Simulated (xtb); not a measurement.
xtb input:

```bash
xtb mol.xyz --gfn 2 --sp --chrg -1 --uhf 1
```
mol.xyz:
```
2

Cs    -0.00000000    -0.00000000    -1.29303616
Br     0.00000000     0.00000000     2.03191397
```

Task: Which total energy does the run end on?

Result: -4.47618 Eh (GFN2-xTB).
